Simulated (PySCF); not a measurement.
Al(Me)2(F) (C2H6AlF), SMILES [CH3][Al]([CH3])[F]. Atoms are numbered in the order given.

```xyz
10

Al    -0.0249     0.0217    -0.0222
C      1.7493    -0.2905    -0.7667
H      2.2670    -1.1400    -0.2917
H      2.3843     0.6019    -0.6185
H      1.7105    -0.4716    -1.8539
C     -0.7118    -0.6252     1.6835
H     -1.3781    -1.4915     1.5194
H     -1.3148     0.1417     2.1978
H      0.0874    -0.9543     2.3677
F     -1.0731     0.9473    -0.9481
```

Geometry optimised at B3LYP-D3(BJ)/def2-SVP. The isomer is the one that the SMILES or the coordinates give; other isomers of the formula were not compared.

Method: PBE/def2-TZVP (PySCF).

ESP charges are fitted to the potential on shells at 1.4 to 2.0 van der Waals radii. Atomic charges (e):

| atom | IAO | ESP fit | Mulliken | meta-Löwdin |
|---|---|---|---|---|
| Al1 | 1.23 | 1.15 | 0.63 | 1.04 |
| C2 | -0.83 | -0.93 | -0.57 | -0.67 |
| H3 | 0.16 | 0.19 | 0.14 | 0.13 |
| H4 | 0.17 | 0.20 | 0.14 | 0.14 |
| H5 | 0.17 | 0.20 | 0.14 | 0.14 |
| C6 | -0.83 | -0.92 | -0.57 | -0.67 |
| H7 | 0.17 | 0.20 | 0.14 | 0.14 |
| H8 | 0.17 | 0.20 | 0.14 | 0.14 |
| H9 | 0.16 | 0.19 | 0.14 | 0.13 |
| F10 | -0.55 | -0.48 | -0.33 | -0.52 |
